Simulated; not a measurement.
Values are calculated unless marked as measured or tabulated.
Initial-state core-level shifts of neutral berkelium when its valence configuration changes from [Rn] 5f9 7s2. Level of theory: scalar-relativistic Kohn-Sham, PBE, spin-polarised, spherical densities, finite nucleus; open shells are filled with parallel spins first (spin-orbit coupling, left out, can overturn this in heavy ions); Fermi nuclear charge, rms radius 5.82 fm (estimated from 0.836 A^(1/3) + 0.57 fm) (a radial shooting solver on a logarithmic mesh with Libxc functionals). Shifts are changes of the shell-averaged eigenvalues in eV (positive: less bound); the change of the density at the nucleus, which sets a Mossbauer isomer shift, is in e/bohr^3, on a base of 1.055e+07.

valence,3s,3d,5d,6s,density at nucleus
5f9 6d0.5 7s1.5,+0.246,+0.248,+0.274,+0.330,-97
5f8.5 6d0.5 7s2,-2.540,-2.535,-2.360,-1.724,+84
5f8 7s2 7p1,-7.832,-7.825,-7.465,-6.187,+243
5f9 6d1 7s1,+0.505,+0.509,+0.558,+0.668,-185
5f9.5 7s1.5,+2.517,+2.514,+2.422,+1.971,-164
5f8.5 7s1.5 7p1,-4.525,-4.521,-4.374,-3.805,+18
5f7.5 6d1.5 7s2,-7.832,-7.811,-7.128,-4.942,+261
5f9.5 7s0.5 7p1,+1.054,+1.051,+0.933,+0.396,-338

Cost: 9 timed runs behind this took 0.34 to 0.7 s of wall time each (median 0.35 s), on one thread (processor not recorded).
